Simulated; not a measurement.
Highest harmonic wavenumber: B3LYP/6-31G* against CCSD(T) for 7 period-4 main-group species (cm⁻¹; each level at its own relaxed geometries; where no basis is named, def2-TZVP; correlated levels with the program's default frozen cores; DFT functionals carry a dispersion term only where D3 is named; B3LYP without a tag has the VWN-RPA local term).

```
species                            quantity  B3LYP/6-31G*  CCSD(T)  B3LYP/6-31G* − CCSD(T)
-----------------------------  ------------  ------------  -------  ----------------------
GaCl, singlet                  highest mode           342      374                     -32
GaF, singlet                   highest mode           636      633                      +4
bromine monochloride, singlet  highest mode           422      435                     -13
[FGe]+, singlet                highest mode           793      821                     -28
[BrGe]+, singlet               highest mode           356      376                     -20
[ClGe]+, singlet               highest mode           482      513                     -31
GeF2, singlet                  highest mode           694      708                     -15
```

Over these rows B3LYP/6-31G* lies above CCSD(T) in 1 and below it in 6. Mean signed difference -19.5 cm⁻¹ (median -20.0), mean absolute 20.5 cm⁻¹. Range: -32 (GaCl, singlet) to +4 (GaF, singlet); nearest: GaF, singlet.

Modes are matched by rank, not by symmetry. CCSD(T) is a level with limits of its own, so these are differences from it and not errors. Atoms up to krypton are treated without relativity. How the rows were picked: each rests on the lowest structure that CCSD(T) found for a species, here main-group singlets alone with hydrogen on one element at most, and only if it has the bonds drawn (isomer and cluster sets apart). 7 such values of this class stand on points that pass the checks (modes over 15 cm⁻¹, clear bonding, no singlet with degenerate open orbitals and, where defined, T1 under 0.022 for singlets or 0.03 for open shells and <S²> within 0.1 of the pure value); d metals and atoms beyond krypton are not taken. For 7 of them B3LYP/6-31G* reaches like points (same bonds, angles within 12°, torsions within 30°, angle sums at three-coordinate atoms within 8°) that pass too. All of them are shown. Differences are taken before rounding.
